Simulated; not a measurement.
Born–Oppenheimer molecular dynamics of AlClH5NO2 (10 atoms, charge 0, multiplicity 1). It starts at the highest image of a converged band, a first-order saddle point between two minima.

Level of theory: RHF/def2-SVP.

| Quantity | Value |
| --- | --- |
| ensemble | NVE (velocity Verlet) |
| time step | 0.5 fs |
| steps asked | 200 |
| starting velocities drawn for | 300 K |
| seed | 9393 |

Frames 0.5 fs apart, positions in Å, forces in eV/Å.

Velocities at 80 fs (Å/ps):

```
Al -8.02 3.82 -5.35
Cl 10.27 -2.07 4.20
O 3.87 -1.01 -4.57
O 1.56 4.22 -0.99
H -29.57 41.91 -44.63
N -9.69 -8.64 7.93
H -14.06 -11.04 -12.68
H -16.07 23.53 8.56
H -21.40 -2.04 27.70
H -17.00 -12.83 -5.28
```

```xyz
10
Properties=species:S:1:pos:R:3:forces:R:3 time_fs=80 energy_less_start_eV=-0.688 T=970
Al 0.250 -0.376 0.348 1.53 1.52 -3.09
Cl 2.176 0.308 0.138 1.56 0.32 -0.14
O -0.305 -1.709 -0.364 -0.85 -0.70 -1.98
O -0.532 0.058 1.650 -2.45 1.39 2.48
H -0.515 1.486 -1.802 3.51 5.45 -6.27
N -0.852 0.910 -1.226 -0.64 -5.82 6.95
H -0.261 -2.601 -0.217 0.03 -2.28 0.26
H -0.321 0.058 2.539 0.18 0.24 1.65
H -1.303 0.115 -1.539 -1.17 -1.33 -1.33
H -1.344 1.359 -0.532 -1.70 1.21 1.49
10
Properties=species:S:1:pos:R:3:forces:R:3 time_fs=80.5 energy_less_start_eV=-1.023 T=1279
Al 0.246 -0.374 0.345 1.67 1.55 -3.08
Cl 2.182 0.307 0.140 1.43 0.28 -0.13
O -0.303 -1.709 -0.366 -0.82 -1.20 -1.89
O -0.531 0.060 1.650 -2.37 1.38 2.80
H -0.526 1.513 -1.832 1.90 2.92 -3.75
N -0.857 0.905 -1.221 1.02 -3.30 4.44
H -0.268 -2.610 -0.224 0.00 -1.75 0.18
H -0.328 0.070 2.546 0.11 0.24 1.30
H -1.315 0.112 -1.526 -1.20 -1.41 -1.42
H -1.355 1.354 -0.533 -1.73 1.29 1.56
10
Properties=species:S:1:pos:R:3:forces:R:3 time_fs=81 energy_less_start_eV=-1.272 T=1516
Al 0.242 -0.372 0.342 1.77 1.59 -3.05
Cl 2.187 0.306 0.142 1.30 0.24 -0.12
O -0.301 -1.710 -0.369 -0.80 -1.98 -1.76
O -0.531 0.063 1.650 -2.24 1.36 3.28
H -0.532 1.548 -1.871 0.48 0.40 -1.18
N -0.861 0.900 -1.216 2.15 -0.88 2.08
H -0.275 -2.622 -0.229 -0.02 -0.94 0.07
H -0.336 0.082 2.555 0.00 0.22 0.75
H -1.330 0.106 -1.517 -1.09 -1.22 -1.40
H -1.369 1.352 -0.530 -1.55 1.20 1.34
10
Properties=species:S:1:pos:R:3:forces:R:3 time_fs=81.5 energy_less_start_eV=-1.345 T=1590
Al 0.239 -0.370 0.339 1.83 1.62 -2.98
Cl 2.192 0.305 0.144 1.18 0.20 -0.12
O -0.299 -1.711 -0.372 -0.79 -2.82 -1.62
O -0.531 0.065 1.650 -2.09 1.35 3.80
H -0.537 1.583 -1.912 -0.48 -1.50 0.80
N -0.866 0.894 -1.210 2.50 0.84 0.44
H -0.282 -2.637 -0.234 -0.03 -0.05 -0.04
H -0.343 0.095 2.566 -0.10 0.19 0.12
H -1.347 0.098 -1.512 -0.84 -0.80 -1.27
H -1.388 1.353 -0.524 -1.19 0.95 0.88
10
Properties=species:S:1:pos:R:3:forces:R:3 time_fs=82 energy_less_start_eV=-1.277 T=1529
Al 0.235 -0.367 0.335 1.86 1.65 -2.89
Cl 2.198 0.304 0.146 1.07 0.17 -0.11
O -0.298 -1.713 -0.375 -0.78 -3.56 -1.49
O -0.532 0.068 1.651 -1.94 1.34 4.24
H -0.543 1.615 -1.952 -1.03 -2.71 2.13
N -0.870 0.889 -1.204 2.22 1.83 -0.49
H -0.289 -2.651 -0.240 -0.02 0.76 -0.13
H -0.351 0.109 2.578 -0.19 0.15 -0.47
H -1.367 0.087 -1.510 -0.48 -0.23 -1.07
H -1.409 1.356 -0.516 -0.71 0.60 0.29
10
Properties=species:S:1:pos:R:3:forces:R:3 time_fs=82.5 energy_less_start_eV=-1.138 T=1399
Al 0.232 -0.365 0.331 1.86 1.65 -2.76
Cl 2.203 0.303 0.148 0.95 0.14 -0.10
O -0.296 -1.715 -0.379 -0.78 -4.08 -1.38
O -0.532 0.071 1.653 -1.80 1.33 4.52
H -0.551 1.640 -1.987 -1.29 -3.43 2.97
N -0.873 0.884 -1.199 1.59 2.32 -0.97
H -0.296 -2.664 -0.246 0.01 1.37 -0.19
H -0.359 0.123 2.588 -0.24 0.10 -0.93
H -1.388 0.075 -1.510 -0.08 0.38 -0.83
H -1.432 1.361 -0.507 -0.20 0.22 -0.32
10
Properties=species:S:1:pos:R:3:forces:R:3 time_fs=83 energy_less_start_eV=-0.995 T=1264
Al 0.229 -0.362 0.327 1.81 1.64 -2.61
Cl 2.209 0.303 0.151 0.84 0.11 -0.10
O -0.295 -1.717 -0.382 -0.78 -4.33 -1.29
O -0.533 0.074 1.656 -1.68 1.29 4.58
H -0.563 1.657 -2.014 -1.38 -3.81 3.47
N -0.876 0.879 -1.193 0.81 2.51 -1.20
H -0.303 -2.674 -0.252 0.04 1.75 -0.22
H -0.368 0.137 2.596 -0.25 0.06 -1.22
H -1.409 0.065 -1.512 0.31 0.93 -0.58
H -1.455 1.366 -0.499 0.28 -0.14 -0.84
10
Properties=species:S:1:pos:R:3:forces:R:3 time_fs=83.5 energy_less_start_eV=-0.900 T=1174
Al 0.226 -0.359 0.323 1.73 1.61 -2.43
Cl 2.214 0.302 0.153 0.72 0.08 -0.10
O -0.294 -1.720 -0.386 -0.76 -4.29 -1.21
O -0.534 0.078 1.659 -1.57 1.23 4.41
H -0.578 1.666 -2.034 -1.37 -3.98 3.76
N -0.880 0.875 -1.188 0.05 2.54 -1.33
H -0.310 -2.680 -0.259 0.07 1.86 -0.21
H -0.378 0.152 2.601 -0.23 0.02 -1.32
H -1.429 0.057 -1.515 0.66 1.37 -0.34
H -1.478 1.371 -0.493 0.69 -0.45 -1.24
10
Properties=species:S:1:pos:R:3:forces:R:3 time_fs=84 energy_less_start_eV=-0.885 T=1160
Al 0.223 -0.356 0.318 1.62 1.56 -2.22
Cl 2.220 0.301 0.155 0.61 0.05 -0.10
O -0.293 -1.724 -0.390 -0.72 -3.96 -1.15
O -0.536 0.081 1.663 -1.47 1.14 4.00
H -0.596 1.664 -2.044 -1.27 -4.00 3.90
N -0.883 0.871 -1.183 -0.63 2.48 -1.42
H -0.317 -2.681 -0.266 0.09 1.71 -0.17
H -0.388 0.166 2.603 -0.18 0.01 -1.21
H -1.448 0.052 -1.519 0.95 1.68 -0.14
H -1.499 1.375 -0.490 1.01 -0.67 -1.50
10
Properties=species:S:1:pos:R:3:forces:R:3 time_fs=84.5 energy_less_start_eV=-0.962 T=1235
Al 0.220 -0.353 0.313 1.48 1.49 -2.01
Cl 2.226 0.300 0.157 0.50 0.02 -0.10
O -0.292 -1.729 -0.394 -0.66 -3.34 -1.10
O -0.538 0.085 1.667 -1.39 1.03 3.37
H -0.617 1.653 -2.045 -1.13 -3.89 3.91
N -0.886 0.868 -1.178 -1.19 2.37 -1.48
H -0.324 -2.678 -0.274 0.10 1.29 -0.11
H -0.398 0.180 2.602 -0.11 0.01 -0.90
H -1.464 0.051 -1.524 1.15 1.84 0.04
H -1.518 1.377 -0.490 1.24 -0.81 -1.62
10
Properties=species:S:1:pos:R:3:forces:R:3 time_fs=85 energy_less_start_eV=-1.125 T=1391
Al 0.218 -0.350 0.308 1.33 1.39 -1.77
Cl 2.232 0.299 0.159 0.39 0.00 -0.11
O -0.291 -1.734 -0.399 -0.58 -2.46 -1.07
O -0.540 0.089 1.672 -1.30 0.88 2.56
H -0.641 1.633 -2.036 -0.92 -3.66 3.78
N -0.889 0.865 -1.173 -1.62 2.18 -1.49
H -0.331 -2.672 -0.282 0.09 0.65 -0.01
H -0.409 0.195 2.599 -0.02 0.04 -0.43
H -1.478 0.054 -1.529 1.27 1.85 0.17
H -1.534 1.377 -0.495 1.36 -0.88 -1.61
10
Properties=species:S:1:pos:R:3:forces:R:3 time_fs=85.5 energy_less_start_eV=-1.347 T=1603
Al 0.215 -0.346 0.303 1.17 1.28 -1.53
Cl 2.237 0.298 0.161 0.28 -0.02 -0.11
O -0.290 -1.739 -0.403 -0.47 -1.40 -1.05
O -0.542 0.093 1.678 -1.23 0.70 1.62
H -0.667 1.603 -2.019 -0.64 -3.23 3.44
N -0.893 0.862 -1.169 -1.92 1.88 -1.39
H -0.337 -2.664 -0.290 0.06 -0.18 0.10
H -0.419 0.209 2.595 0.08 0.10 0.14
H -1.488 0.062 -1.533 1.30 1.72 0.25
H -1.546 1.376 -0.503 1.37 -0.85 -1.47
```

Of the whole run (100 fs, mean temperature of the second half 1440 K): The conserved energy stayed within 1.9 meV per atom of its start (net change -1 meV per atom), so the integration is sound. The kinetic energy rose, since the run started high on the potential surface and went downhill. A run of 0.1 ps of so small a system gives no equilibrium averages. The orbitals stay closed-shell, which can raise the energy where a bond breaks towards radicals; this wasn't checked here.

Time of the run: 3.9 min on 2 threads of Arm Neoverse V1, with other jobs on the host, peak memory 0.2 GiB.
